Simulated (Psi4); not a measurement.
F$_{5}$Ta, charge -1, doublet, at a GFN2-xTB geometry (such geometries of metal compounds can be far from the true shape) (the multiplicity is a formal guess) (core potentials on Ta) (a gas-phase anion, which may not be bound at this level).

Input for Psi4:
```
memory 2 GB

molecule mol {
-1 2
  Ta    0.109025    0.109659   -0.044668
  F     1.391611   -0.549332    1.127382
  F    -1.045484    0.897469   -1.269192
  F    -0.442568    1.323911    1.249291
  F     0.788695   -0.975774   -1.391101
  F    -1.576569   -1.585728    0.645929
}

set basis def2-sv(p)
set reference uhf

energy('scf')
print_variables()
```

Question: Predict the number of basis functions from HF/def2-SV(P) (Psi4).

Answer: 95

Question: Predict the nuclear repulsion energy from HF/def2-SV(P).

Answer: 300.4861 Eh

Neither value depends on the state on which the SCF converged: the first follows from the elements and the basis, the second from the geometry and the nuclear charges, that of Ta being reduced by its core potential.

Question: Roughly what does it cost on one core?

Answer: around 12 core-seconds (rough).
